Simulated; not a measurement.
Reactions of `C[SiH2][Se][Se]C`.

Program: an electronic-structure code. Geometries: PBE0-D4/def2-TZVP. ΔE: electronic, gas phase. CCSD(T)/CBS adds triple-zeta CCSD(T) − MP2 to the extrapolated MP2 energy (def2 sets, frozen cores). This one scheme is used for every species. DFT in def2-TZVPP. For Ga, Se outer-core shells are correlated without core-valence functions, which leaves a few kJ/mol of doubt a bond. Scalar relativity is left out up to krypton. Each species was taken in one conformer, which may not be the lowest.

| reaction | HF/CBS(def2) (eV) | MP2/CBS(def2) (eV) | B2PLYP (eV) | r2SCAN-D4 (eV) |
| --- | --- | --- | --- | --- |
| `C[SiH2][Se][Se]C` + `NBS` → `CNBS` + `C[Se][Se][SiH3]` | 0.73 | 0.90 | 0.81 | 0.86 |
| `C[SiH2][Se][Se]C` + `BC(O)[SiH3]` → `BC(O)[SiH2]C` + `C[Se][Se][SiH3]` | -0.02 | 0.04 | 0.02 | 0.04 |
| `C[SiH2][Se][Se]C` + `OB[SiH3]` → `C[Se][Se][SiH3]` + `C[SiH2]BO` | 0.07 | 0.12 | 0.10 | 0.11 |
| `C[SiH2][Se][Se]C` + `C=[N][GaH2]` → `C=[N][GaH][CH3]` + `C[Se][Se][SiH3]` | 0.13 | 0.11 | 0.12 | 0.17 |
| `C[SiH2][Se][Se]C` + `C=CCC` → `C=C[Se][SiH2]C` + `CC[Se]C` | 0.83 | 0.70 | 0.73 | 0.73 |
| `C[SiH2][Se][Se]C` + `CC[SiH2]F` → `C[Se][Se][SiH3]` + `CC[SiH](C)F` | -0.03 | 0.00 | -0.02 | -0.03 |
| `C[SiH2][Se][Se]C` + `FC(F)(F)[SiH3]` → `C[SiH2]C(F)(F)F` + `C[Se][Se][SiH3]` | -0.03 | 0.02 | -0.01 | -0.01 |
| `C[SiH2][Se][Se]C` + `O[SiH2]N[SiH3]` → `C[SiH2]N[SiH2]O` + `C[Se][Se][SiH3]` | 0.00 | 0.04 | 0.01 | 0.01 |

Question: Give the CCSD(T)/CBS values in the same order. (Estimate.)

Answer: the program gave: 0.84, 0.03, 0.11, 0.11, 0.72, -0.02, 0.00, 0.02 eV.

Largest T1 diagnostic: 0.017, for `C=[N][GaH2]`.

Wall times of runs on species here (7 to 14 atoms): PBE0-D4/def2-TZVPP single point (19 runs), 1.3 to 7 s each on 2 to 4 threads, plus one NVIDIA H100 GPU for 3 of the runs; PBE0-D4/def2-TZVP vibrational analysis (14 runs), 42 s to 3.1 min each on 2 to 4 threads, plus one NVIDIA H100 GPU for 2 of the runs. They ran on various AMD EPYC, Arm Neoverse and Intel Xeon processors (where recorded). Some hosts and some GPUs were shared with other jobs. The program was a development build.
